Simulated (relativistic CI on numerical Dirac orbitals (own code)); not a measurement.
Line list: Forbidden lines, Th⁴⁷⁺

Computed by Dirac-Coulomb-Breit CI, orbitals from a KLI potential per configuration, model QED, unscaled Slater integrals (own radial code, finite nucleus).

Configuration list (outside the closed core [Ar] 3d10): 4s²4p⁶4d⁷, 4s²4p⁶4d⁶4f, 4s²4p⁵4d⁸, 4s²4p⁵4d⁷4f, 4s4p⁶4d⁸, 4s4p⁶4d⁷4f, 4s²4p⁶4d⁶5s, 4s²4p⁶4d⁵4f5s, 4s²4p⁶4d⁶5p, 4s²4p⁵4d⁷5s, 4s²4p⁶4d⁶5f, 4p⁶4d⁸4f, 4s²4p⁶4d⁵5s5p, 4s4p⁶4d⁷5s, 4s²4p⁶4d⁶6s, 4p⁶4d⁹, 4p⁵4d¹⁰, 4p⁵4d⁹4f, 4s²4p⁶4d⁵5s², 4s²4p⁶4d⁴4f5s², 4s²4p⁵4d⁵4f5s², 4s4p⁶4d⁵4f5s², 4p⁶4d⁸5s, 4p⁵4d⁹5s, 4p⁵4d⁸4f5s, 4p⁶4d⁷5s², 4p⁶4d⁶4f5s², 4p⁵4d⁸5s², 4p⁵4d⁷4f5s². Double excitations out of closed p, d and f shells are left out; levels of such configurations are missing from the list, as are those of other unlisted configurations, and high levels can miss mixing partners.

```tsv
λ vac (Å)	Lower	Upper	Type	A (s⁻¹)	E lower (cm⁻¹)	E upper (cm⁻¹)
188.98	4s²4p⁶4d⁷ ⁴P5/2 [7]	4s²4p⁶4d⁷ ²D5/2 [18]	M1	5.87e+05	439165	968325
212.19	4s²4p⁶4d⁷ ⁴F7/2 [4]	4s²4p⁶4d⁷ ²G7/2 [17]	M1	4.27e+05	386112	857386
214.02	4s²4p⁶4d⁷ ²F5/2 [11]	4s²4p⁶4d⁷ ²D5/2 [18]	M1	5.62e+05	501084	968325
221.49	4s²4p⁶4d⁷ ⁴F5/2 [13]	4s²4p⁶4d⁷ ²D3/2 [19]	M1	2.30e+06	806067	1257560
226.51	4s²4p⁶4d⁷ ⁴F9/2 [5]	4s²4p⁶4d⁷ ²G7/2 [17]	M1	5.85e+05	415912	857386
230.01	4s²4p⁶4d⁷ ⁴P3/2 [14]	4s²4p⁶4d⁷ ²D3/2 [19]	M1	1.19e+06	822793	1257560
233.05	4s²4p⁶4d⁷ ⁴F9/2 [5]	4s²4p⁶4d⁷ ²H9/2 [15]	M1	8.30e+05	415912	845010
238.12	4s²4p⁶4d⁷ ⁴F7/2 [4]	4s²4p⁶4d⁷ ⁴F5/2 [13]	M1	2.28e+06	386112	806067
240.44	4s²4p⁶4d⁷ ⁴F9/2 [1]	4s²4p⁶4d⁷ ⁴F9/2 [5]	M1	8.52e+05	0	415912
245.28	4s²4p⁶4d⁷ ²D5/2 [3]	4s²4p⁶4d⁷ ²F5/2 [11]	M1	2.96e+05	93379	501084
254.72	4s²4p⁶4d⁷ ²H11/2 [9]	4s²4p⁶4d⁷ ²H9/2 [15]	M1	4.98e+05	452424	845010
255.16	4s²4p⁶4d⁷ ⁴P3/2 [6]	4s²4p⁶4d⁷ ⁴P3/2 [14]	M1	1.11e+06	430879	822793
256.52	4s²4p⁶4d⁷ ²P3/2 [2]	4s²4p⁶4d⁷ ²P1/2 [8]	M1	9.98e+05	56119	445945
258.99	4s²4p⁶4d⁷ ⁴F9/2 [1]	4s²4p⁶4d⁷ ⁴F7/2 [4]	M1	1.36e+06	0	386112
260.67	4s²4p⁶4d⁷ ⁴P5/2 [7]	4s²4p⁶4d⁷ ⁴P3/2 [14]	M1	1.08e+06	439165	822793
261.07	4s²4p⁶4d⁷ ²P3/2 [2]	4s²4p⁶4d⁷ ⁴P5/2 [7]	M1	3.95e+05	56119	439165
266.84	4s²4p⁶4d⁷ ²P3/2 [2]	4s²4p⁶4d⁷ ⁴P3/2 [6]	M1	6.49e+05	56119	430879
271.85	4s²4p⁶4d⁶4f ⁴I°15/2 [38]	4s²4p⁶4d⁶4f ²K°15/2 [106]	M1	5.33e+05	2343467	2711323
289.20	4s²4p⁶4d⁷ ²D5/2 [3]	4s²4p⁶4d⁷ ⁴P5/2 [7]	M1	3.68e+05	93379	439165
296.30	4s²4p⁶4d⁷ ²D5/2 [3]	4s²4p⁶4d⁷ ⁴P3/2 [6]	M1	6.73e+05	93379	430879
```

Terms are leading LS components. Brackets give the number of a level in order of energy, since labels repeat. The list gives strong lines, with weight on those to low levels, among the lowest 400 of 10512 levels, so that lines to higher ones, which can be the strongest, are missing. Levels whose partners in the same complex of configurations lie outside the list can be far off, and so can their lines. Rates are taken at the computed energies, electric ones in the length gauge.

At this charge energies of transitions that change n are usually good to better than 1 %, and those within a shell (Δn = 0) to a few per cent.

LS names give the leading component of a level, which can be under half, so a name can repeat, a term be missing and a line seem to break the LS rules.

The calculation behind this needed 12 s of wall time on one thread of Arm Neoverse V2. The host was shared with other jobs, which can slow a run.
